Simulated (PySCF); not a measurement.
# Static response to an electric field

Species: C4H4BF3.
Structure used (PBE0-D3(BJ)/def2-SVP), in Å, numbered top down from 1:
```xyz
12
C4H4BF3 angstrom
F      2.6551    0.6199   -0.0952
C      1.8327   -0.2861   -0.6216
C      0.5960   -0.4498   -0.1971
C     -0.6830   -1.1189   -0.2989
C     -0.4552    0.0010    0.7365
B     -1.0820    1.3926    0.4726
F     -1.4142    1.7665   -0.7507
F     -1.3143    2.2573    1.4431
H      2.2913   -0.8699   -1.4247
H     -0.7777   -2.1374    0.0921
H     -1.3295   -0.8919   -1.1538
H     -0.3424   -0.3128    1.7807
```

Level: wB97X-D/def2-SVPD (PySCF), static field, nuclei fixed, core orbitals frozen in the response. The polarisability tensor in these axes (au):

```
x   70.70 -0.13 -7.39
y   -0.13 56.60  5.04
z   -7.39  5.04 53.86
```

Task: Diagonalise the tensor; give its mean and Δα, where Δα² is half the sum of the squared differences of the eigenvalues.

Result: Principal values 48.38, 59.08 and 73.70 au; mean 60.39 au = 8.95 Å³ = 9.96 × 10⁻⁴⁰ C²·m²/J; Δα = 22.02 au (36 % of the mean).

Task: What is the dipole moment, and where does it point?

Result: (-0.47, -2.68, -0.36) D, 2.74 D in size, pointing from the negative to the positive side. Measured along this direction, the outermost atoms are F8 at the negative end and H10 at the positive end.

Task: Find the Langevin capture rate constant for H3O+ (19.018 u) meeting this molecule (120.036 u), k = 2.342 × 10⁻⁹ cm³/s × √(α in Å³ / reduced mass in u).

Result: The reduced mass is 16.42 u, so k = 1.73 × 10⁻⁹ cm³/s. The formula leaves out the permanent dipole, which adds to the capture rate.

Task: What depolarisation ratio follows for Rayleigh scattering of linearly polarised light, taking the static tensor?

Result: ρ = 3Δα²/(45ᾱ² + 4Δα²) = 1454.2/(164095 + 1938.9) = 0.00876.

Task: What are the principal values of the traceless quadrupole moment, Θ = ½Σq(3rr − r²1), about the centre of nuclear charge?

Result: -4.38, 1.52, 2.86 D·Å. The values depend on the origin, since the dipole doesn't vanish. The electronic extent ⟨r²⟩ about the same centre is 1022 bohr², a root-mean-square distance of 2.18 Å for the 60 electrons.

Task: Give the principal axes and the span of the nuclei along them.

Result: Largest value along (0.92, -0.12, -0.37), where the nuclei span 4.75 Å; middle along (0.28, 0.86, 0.43), 4.20 Å; least along (0.27, -0.50, 0.82), 3.41 Å. The response follows the extents in order.

Task: In a dilute gas of rigid molecules at 350 K, how does the orientational term μ²/3kT compare with the electronic polarisability?

Result: In Gaussian units μ²/3kT = 51.89 Å³ against 8.95 Å³, a ratio of 5.80; the Debye molar polarisation (4π/3)N_A(α + μ²/3kT) is 153.5 cm³/mol, leaving out the vibrational part.

The structure is a single PBE0-D3(BJ)/def2-SVP conformer in the gas phase; no vibrational or solvent corrections.

The TDDFT wB97X-D/def2-SVPD run behind this (12 atoms in its input) needed 53 s on one thread (processor not recorded).
